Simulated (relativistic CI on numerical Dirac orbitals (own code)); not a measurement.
## Electric-dipole lines of Cm XX

Computed by Dirac-Coulomb-Breit CI, separate exchange-only KLI orbitals for each configuration, model QED (radiative potential, 1s self-energy scaled to tabulated hydrogen-like ionisation energies), unscaled Slater integrals (own radial code, finite nucleus).

CI space (outside the closed core [Kr] 4d10): 4f14 5s2 5p6 5d9, 4f14 5s2 5p6 5d8 5f, 4f14 5s2 5p5 5d10, 4f14 5s2 5p6 5d8 6s, 4f14 5s2 5p6 5d8 5g, 4f14 5s 5p6 5d10, 4f14 5s2 5p6 5d8 6p, 4f14 5s2 5p5 5d9 5f, 4f14 5s2 5p6 5d7 5f 6s, 4f14 5s2 5p6 5d7 6s 6p, 4f14 5s2 5p6 5d8 6d, 4f14 5s2 5p5 5d9 5g, 4f14 5s 5p6 5d9 5f, 4f14 5s2 5p5 5d9 6s, 4f14 5s2 5p6 5d8 7s, 4f14 5s2 5p6 5d8 6f, 4f14 5s2 5p6 5d8 7p, 4f14 5s2 5p6 5d7 5f 5g, 4f14 5s2 5p6 5d8 7f, 4f14 5s2 5p6 5d8 8p, 4f14 5s2 5p5 5d9 6d, 4f13 5s2 5p6 5d10, 4f14 5s2 5p5 5d9 7s, 4f14 5s 5p6 5d9 6p, 4f14 5s2 5p6 5d7 6s2, 4f14 5s2 5p6 5d6 5f 6s2, 4f14 5s2 5p6 5d6 5g 6s2, 4f14 5s2 5p6 5d6 6s2 6p. Double excitations out of closed p, d and f shells are left out; levels of such configurations are missing from the list, as are those of other unlisted configurations, and high levels can miss mixing partners.

```csv
λ vac (Å),Lower,Upper,A (s⁻¹),E lower (cm⁻¹),E upper (cm⁻¹)
52.587,4f14 5s2 5p6 5d9 2D_3/2 [2],4f14 5s2 5p5 5d9 6s 2F°_5/2 [323],3.88e+11,101820,2003438
52.988,4f14 5s2 5p6 5d9 2D_5/2 [1],4f14 5s2 5p5 5d9 6s 2D°_5/2 [209],4.87e+11,0,1887229
53.002,4f14 5s2 5p6 5d9 2D_5/2 [1],4f14 5s2 5p5 5d9 6s 2F°_7/2 [208],7.97e+11,0,1886712
61.338,4f14 5s2 5p6 5d9 2D_3/2 [2],4f14 5s2 5p5 5d10 2P°_1/2 [153],4.74e+12,101820,1732128
73.278,4f14 5s2 5p6 5d9 2D_3/2 [2],4f14 5s2 5p6 5d8 6p 4D°_5/2 [137],2.30e+11,101820,1466477
73.312,4f14 5s2 5p6 5d9 2D_5/2 [1],4f14 5s2 5p6 5d8 6p 2P°_3/2 [121],3.56e+12,0,1364029
73.434,4f14 5s2 5p6 5d9 2D_3/2 [2],4f14 5s2 5p6 5d8 6p 2F°_5/2 [135],2.15e+12,101820,1463581
73.488,4f14 5s2 5p6 5d9 2D_5/2 [1],4f14 5s2 5p6 5d8 6p 2F°_7/2 [119],6.76e+11,0,1360760
73.750,4f14 5s2 5p6 5d9 2D_5/2 [1],4f14 5s2 5p6 5d8 6p 2D°_5/2 [118],3.34e+12,0,1355937
73.813,4f14 5s2 5p6 5d9 2D_3/2 [2],4f14 5s2 5p6 5d8 6p 2D°_3/2 [133],1.77e+12,101820,1456587
73.845,4f14 5s2 5p6 5d9 2D_5/2 [1],4f14 5s2 5p6 5d8 5f 2F°_7/2 [117],5.13e+12,0,1354190
73.890,4f14 5s2 5p6 5d9 2D_5/2 [1],4f14 5s2 5p6 5d8 5f 2P°_3/2 [116],2.35e+12,0,1353358
74.244,4f14 5s2 5p6 5d9 2D_3/2 [2],4f14 5s2 5p6 5d8 6p 4P°_5/2 [130],1.16e+12,101820,1448732
74.314,4f14 5s2 5p6 5d9 2D_5/2 [1],4f14 5s2 5p6 5d8 6p 2D°_5/2 [115],8.20e+11,0,1345639
74.522,4f14 5s2 5p6 5d9 2D_3/2 [2],4f14 5s2 5p6 5d8 5f 2F°_5/2 [129],2.34e+12,101820,1443712
74.537,4f14 5s2 5p6 5d9 2D_3/2 [2],4f14 5s2 5p6 5d8 6p 4D°_3/2 [128],1.84e+12,101820,1443435
74.741,4f14 5s2 5p6 5d9 2D_5/2 [1],4f14 5s2 5p6 5d8 6p 2F°_7/2 [113],1.55e+11,0,1337959
74.946,4f14 5s2 5p6 5d9 2D_5/2 [1],4f14 5s2 5p6 5d8 5f 2D°_5/2 [111],8.56e+11,0,1334298
75.202,4f14 5s2 5p6 5d9 2D_5/2 [1],4f14 5s2 5p6 5d8 5f 2D°_5/2 [109],9.70e+11,0,1329751
75.480,4f14 5s2 5p6 5d9 2D_3/2 [2],4f14 5s2 5p6 5d8 5f 2D°_3/2 [124],2.34e+12,101820,1426670
83.317,4f14 5s2 5p6 5d9 2D_3/2 [2],4f14 5s2 5p6 5d8 5f 2P°_1/2 [107],1.44e+12,101820,1302053
91.683,4f14 5s2 5p6 5d8 6s 4F_9/2 [3],4f14 5s2 5p6 5d7 5f 6s 4H°_11/2 [288],6.82e+10,886206,1976921
101.41,4f14 5s2 5p6 5d8 5f 2H°_9/2 [30],4f14 5s2 5p6 5d8 5g 2I_11/2 [381],1.98e+11,1046513,2032576
101.58,4f14 5s2 5p6 5d8 5f 4I°_13/2 [20],4f14 5s2 5p6 5d8 5g 2K_15/2 [325],4.61e+11,1019749,2004208
103.20,4f14 5s2 5p6 5d8 5f 4I°_15/2 [24],4f14 5s2 5p6 5d8 5g 4K_17/2 [317],5.41e+11,1028269,1997236
103.30,4f14 5s2 5p6 5d8 5f 2G°_9/2 [35],4f14 5s2 5p6 5d8 5g 2I_11/2 [381],2.23e+11,1064564,2032576
103.79,4f14 5s2 5p6 5d8 5f 4H°_11/2 [23],4f14 5s2 5p6 5d8 5g 4I_13/2 [303],2.24e+11,1025781,1989305
104.00,4f14 5s2 5p6 5d8 5f 2G°_9/2 [27],4f14 5s2 5p6 5d8 5g 2H_11/2 [315],1.89e+11,1034888,1996434
104.39,4f14 5s2 5p6 5d8 5f 2H°_11/2 [33],4f14 5s2 5p6 5d8 5g 2I_13/2 [330],2.95e+11,1050269,2008180
104.40,4f14 5s2 5p6 5d8 5f 4F°_9/2 [17],4f14 5s2 5p6 5d8 5g 4G_11/2 [286],1.20e+11,1016923,1974821
104.70,4f14 5s2 5p6 5d8 5f 4G°_11/2 [37],4f14 5s2 5p6 5d8 5g 4H_13/2 [366],3.13e+11,1072930,2028068
105.68,4f14 5s2 5p6 5d8 5f 4H°_13/2 [29],4f14 5s2 5p6 5d8 5g 4I_15/2 [293],2.00e+11,1036510,1982760
140.14,4f14 5s2 5p6 5d8 5f 4I°_15/2 [24],4f14 5s2 5p6 5d8 6d 4H_13/2 [155],7.89e+10,1028269,1741841
172.06,4f14 5s2 5p6 5d8 6p 2G°_9/2 [55],4f14 5s2 5p6 5d8 6d 2H_11/2 [148],1.45e+11,1126992,1708186
217.64,4f14 5s2 5p6 5d8 6s 2G_9/2 [18],4f14 5s2 5p6 5d8 6p 2G°_9/2 [140],3.69e+10,1018461,1477944
219.99,4f14 5s2 5p6 5d8 6s 4F_9/2 [3],4f14 5s2 5p6 5d8 6p 4F°_9/2 [114],3.42e+10,886206,1340775
220.42,4f14 5s2 5p6 5d8 6s 2D_5/2 [5],4f14 5s2 5p6 5d8 6p 2F°_7/2 [119],3.56e+10,907083,1360760
221.90,4f14 5s2 5p6 5d8 6s 4P_1/2 [7],4f14 5s2 5p6 5d8 6p 2P°_3/2 [123],5.05e+10,946435,1397096
222.65,4f14 5s2 5p6 5d8 6s 4F_7/2 [9],4f14 5s2 5p6 5d8 6p 4F°_7/2 [127],3.05e+10,987347,1436475
224.82,4f14 5s2 5p6 5d8 6s 4F_9/2 [3],4f14 5s2 5p6 5d8 6p 4G°_11/2 [110],5.42e+10,886206,1331010
224.92,4f14 5s2 5p6 5d8 6s 4P_5/2 [14],4f14 5s2 5p6 5d8 6p 4D°_7/2 [131],4.66e+10,1006821,1451426
225.42,4f14 5s2 5p6 5d8 6s 4F_7/2 [9],4f14 5s2 5p6 5d8 6p 4G°_9/2 [125],5.29e+10,987347,1430956
226.54,4f14 5s2 5p6 5d8 6s 2F_7/2 [4],4f14 5s2 5p6 5d8 6p 4F°_9/2 [114],2.07e+10,899352,1340775
227.99,4f14 5s2 5p6 5d8 6s 2F_7/2 [4],4f14 5s2 5p6 5d8 6p 2F°_7/2 [113],2.77e+10,899352,1337959
228.23,4f14 5s2 5p6 5d8 6s 2G_9/2 [18],4f14 5s2 5p6 5d8 6p 2H°_11/2 [134],5.21e+10,1018461,1456612
```

Terms are leading LS components. Brackets give the number of a level in order of energy, since labels repeat. The list gives strong lines, with weight on those to low levels, without lines whose two gauges differ by over a factor of 2.5, among the lowest 400 of 5383 levels, so that lines to higher ones, which can be the strongest, are missing. Levels whose partners in the same complex of configurations lie outside the list can be far off, and so can their lines. Rates are taken at the computed energies, electric ones in the length gauge.

At this charge energies of transitions that change n are usually good to better than 1 %, and those within a shell (Δn = 0) to a few per cent.

LS names give the leading component of a level, which can be under half, so a name can repeat, a term be missing and a line seem to break the LS rules.

The run behind this needed 15 s of wall time on one thread of Intel Xeon Platinum 8375C (Ice Lake). The host was shared, so the time is rough.
